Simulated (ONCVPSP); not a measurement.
**Rb (Z = 37): ONCV pseudisation with LDA (Perdew-Wang 92), scalar-relativistic reference atom.**

```json
{
  "Element": "rubidium (Rb)",
  "Generator": "ONCVPSP 4.0.1",
  "Type": "optimised norm-conserving Vanderbilt (ONCV)",
  "Functional": "LDA (Perdew-Wang 92)",
  "Relativity": "scalar-relativistic",
  "Frozen core": "[Ar] 3d10",
  "Valence charge": "9",
  "Reference configuration": "4s2 4p6 5s1",
  "Partial waves": "4s+5s: rc 2.55 bohr, ncon 4, nbas 8, qcut 3.6 1/bohr, 2 projectors; 4p: rc 1.85 bohr, ncon 3, nbas 7, qcut 4.8 1/bohr, 2 projectors, debl 4 Ha; d scattering state at 0.3 Ha: rc 2.65 bohr, ncon 4, nbas 7, qcut 4 1/bohr, 3 projectors, debl 2.7 Ha",
  "Local potential": "polynomial inside 1.80 bohr (lpopt 5, dvloc0 -1 Ha)",
  "Core correction": "none"
}
```

What the tests gave:

```
Cutoffs needed           : 6.5 Ha and 11 Ha (the cutoffs (Ha) at which the residual kinetic energy of the hardest occupied pseudo-wave falls to 1 and 0.1 mHa per electron) The cutoffs count occupied waves only; projector 2 of the d channel, the hardest unoccupied one, needs 25 Ha at the loose tolerance.
Ghost test               : no bound ghost flagged; no localised positive-energy state flagged
Largest excitation error : +6.8 meV (all-electron minus pseudo) for 4s2 4p5 5s1, out of 4 test configurations
```

Generation and tests took about 4.3 s on one core of a shared server CPU.
